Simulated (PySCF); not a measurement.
PySCF was given this input:
```python
from pyscf import gto, scf, ci

mol = gto.M(
    atom='''
C     0.020264    0.758340    0.007480
C    -0.020264   -0.758340   -0.007480
O     1.039602    1.385374    0.031588
H    -0.979080    1.228412   -0.005972
O    -1.039602   -1.385374   -0.031588
H     0.979080   -1.228412    0.005972
''',
    basis='sto-3g',
    charge=0,
    spin=0,
    verbose=3,
)

mf = scf.RHF(mol)
mf.kernel()

myci = ci.CISD(mf)
myci.kernel()
print('E(CISD) = %.10f' % myci.e_tot)
```

Problem. What does this run give for the SCF-reference Mulliken (on the basis functions themselves) charges in atom order, SCF-reference dipole moment, total energy?

Solution. 
```
Property                                                                                                                           Value
--------------------------------------------------------------------------------  ------------------------------------------------------
SCF-reference Mulliken (on the basis functions themselves) charges in atom order  C1 0.13, C2 0.13, O3 -0.19, H4 0.06, O5 -0.19, H6 0.06
SCF-reference dipole moment                                                                                                       0.00 D
total energy                                                                                                              -223.818567 Ha
```
